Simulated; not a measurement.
Reactions of CH4AlN (`N=[CH][AlH2]`).

Gas-phase electronic energies from the program, PBE0-D4/def2-TZVP geometries. CCSD(T)/CBS adds triple-zeta CCSD(T) − MP2 to the extrapolated MP2 energy (def2 sets, frozen cores). This one scheme is used for every species. DFT in def2-TZVPP. Elements past krypton have def2 core potentials. For Sn outer-core shells are correlated without core-valence functions, which leaves a few kJ/mol of doubt a bond. Each species was taken in one conformer, which may not be the lowest.

```json
{"reaction": "`N=[CH][AlH2]` + `O[SiH](O)O` → `O[SiH](O)[O][AlH2]` + `C=N`", "HF/CBS(def2) (kcal/mol)": "-45.8", "CCSD/CBS(def2) (kcal/mol)": "-42.6", "PBE0-D4 (kcal/mol)": "-40.3", "CCSD(T)/CBS(def2) (kcal/mol)": "-42.0"}
{"reaction": "`N=[CH][AlH2]` + `N=CS` → `[AlH2]/[N]=C\\S` + `C=N`", "HF/CBS(def2) (kcal/mol)": "-26.2", "CCSD/CBS(def2) (kcal/mol)": "-24.9", "PBE0-D4 (kcal/mol)": "-25.1", "CCSD(T)/CBS(def2) (kcal/mol)": "-24.9"}
{"reaction": "`N=[CH][AlH2]` + `C[SiH](C)CO` → `N=[CH][AlH][OH]` + `C[SiH](C)C`", "HF/CBS(def2) (kcal/mol)": "-62.2", "CCSD/CBS(def2) (kcal/mol)": "-63.8", "PBE0-D4 (kcal/mol)": "-61.5", "CCSD(T)/CBS(def2) (kcal/mol)": "-63.8"}
{"reaction": "`N=[CH][AlH2]` + `NCF` → `FC[NH][AlH2]` + `C=N`", "HF/CBS(def2) (kcal/mol)": "-25.7", "CCSD/CBS(def2) (kcal/mol)": "-25.4", "PBE0-D4 (kcal/mol)": "-24.3", "CCSD(T)/CBS(def2) (kcal/mol)": "-25.3"}
{"reaction": "`N=[CH][AlH2]` + `C[CH2][AlH][SiH3]` → `C[CH]([AlH2])[AlH][SiH3]` + `C=N`", "HF/CBS(def2) (kcal/mol)": "-3.0", "CCSD/CBS(def2) (kcal/mol)": "-5.6", "PBE0-D4 (kcal/mol)": "-6.5", "CCSD(T)/CBS(def2) (kcal/mol)": "-6.2"}
{"reaction": "`N=[CH][AlH2]` + `C[O][SnH]([CH3])[OH]` → `[CH3][SnH]([OH])[AlH2]` + `COC=N`", "HF/CBS(def2) (kcal/mol)": "-7.4", "CCSD/CBS(def2) (kcal/mol)": "-6.6", "PBE0-D4 (kcal/mol)": "-13.2", "CCSD(T)/CBS(def2) (kcal/mol)": "-6.7"}
{"reaction": "`N=[CH][AlH2]` + `[NH2][Al]([OH])[CH2][SiH3]` → `N=[CH][AlH][CH2][SiH3]` + `[NH2][AlH][OH]`", "HF/CBS(def2) (kcal/mol)": "-0.4", "CCSD/CBS(def2) (kcal/mol)": "-0.7", "PBE0-D4 (kcal/mol)": "-1.3", "CCSD(T)/CBS(def2) (kcal/mol)": "-0.9"}
{"reaction": "`N=[CH][AlH2]` + CH₃NH₂ → `CNC=N` + `[AlH3]`", "HF/CBS(def2) (kcal/mol)": "-6.1", "CCSD/CBS(def2) (kcal/mol)": "-4.5", "PBE0-D4 (kcal/mol)": "-8.7", "CCSD(T)/CBS(def2) (kcal/mol)": "-4.8"}
{"reaction": "`N=[CH][AlH2]` + `OB1CC1` → `[AlH2][O]B1CC1` + `C=N`", "HF/CBS(def2) (kcal/mol)": "-41.7", "CCSD/CBS(def2) (kcal/mol)": "-38.4", "PBE0-D4 (kcal/mol)": "-36.1", "CCSD(T)/CBS(def2) (kcal/mol)": "-37.8"}
{"reaction": "`N=[CH][AlH2]` + `[SiH3]S` → `[AlH2][S][SiH3]` + `C=N`", "HF/CBS(def2) (kcal/mol)": "-33.4", "CCSD/CBS(def2) (kcal/mol)": "-33.5", "PBE0-D4 (kcal/mol)": "-34.1", "CCSD(T)/CBS(def2) (kcal/mol)": "-33.7"}
```

Largest T1 diagnostic: 0.015, for `[AlH2]/[N]=C\S`.

Wall times of runs on species here (4 to 15 atoms): PBE0-D4/def2-TZVPP single point (26 runs), 0.35 to 47 s each on 2 to 4 threads, plus one NVIDIA H100 GPU for one of the runs; PBE0-D4/def2-TZVP relaxation (26 runs), 1.1 s to 3.6 min each on 2 to 4 threads, plus one NVIDIA H100 GPU for one of the runs; CCSD(T)/def2-TZVPP single point (26 runs), 0.85 s to 23 min each on 2 to 4 threads, plus one NVIDIA H100 GPU for one of the runs; PBE0-D4/def2-TZVP vibrational analysis (17 runs), 6 s to 4.1 min each on 2 to 4 threads. They ran on various AMD EPYC, Arm Neoverse and Intel Xeon processors (where recorded). Some hosts and some GPUs were shared, and the program was a development build.
